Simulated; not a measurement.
Problem. No3+, 99 electrons, occupied as [Rn] 5f13. Method: Dirac Kohn-Sham, PBE, spin-unpolarised, spherical densities, finite nucleus; open shells fill j = l - 1/2 first; Fermi nuclear charge, rms radius 5.9 fm (estimated from 0.836 A^(1/3) + 0.57 fm); computed with a radial shooting solver on a logarithmic mesh with Libxc functionals. Some entries of the table are withheld. Estimate them.

orbital,occ.,eigenvalue (eV),r(max) (bohr)
1s1/2,2,-149498.9,0.006636
2s1/2,2,(1),0.04114
2p1/2,2,-28220.81,(2)
2p3/2,4,-21734.83,(3)
3s1/2,2,-7599.987,0.1170
3p1/2,2,(4),0.1074
3p3/2,4,(5),0.1276
3d3/2,4,-4992.219,0.09730
3d5/2,6,-4702.188,0.1025
4s1/2,2,(6),0.2592
4p1/2,2,-1870.299,0.2540
4p3/2,4,-1450.128,0.2920
4d3/2,4,-1140.566,0.2784
4d5/2,6,-1066.867,0.2888
4f5/2,6,-658.9586,0.2400
4f7/2,8,-638.2431,0.2445
5s1/2,2,-500.9355,0.5250
5p1/2,2,-418.4444,0.5343
5p3/2,4,-307.7704,0.6093
5d3/2,4,-187.1353,0.6420
5d5/2,6,-170.8625,0.6651
6s1/2,2,-93.4259,1.095
6p1/2,2,-68.2726,1.180
6p3/2,4,-50.6166,1.395
5f5/2,6,-37.6617,0.7738
5f7/2,7,-35.1985,0.7904

Solution. 
(1) 2s1/2 eigenvalue (eV): -29106.81
(2) 2p1/2 r(max) (bohr): 0.02831
(3) 2p3/2 r(max) (bohr): 0.03864
(4) 3p1/2 eigenvalue (eV): -7182.499
(5) 3p3/2 eigenvalue (eV): -5648.295
(6) 4s1/2 eigenvalue (eV): -2066.888

Cost: the run behind this took 0.26 s on one thread (processor not recorded).
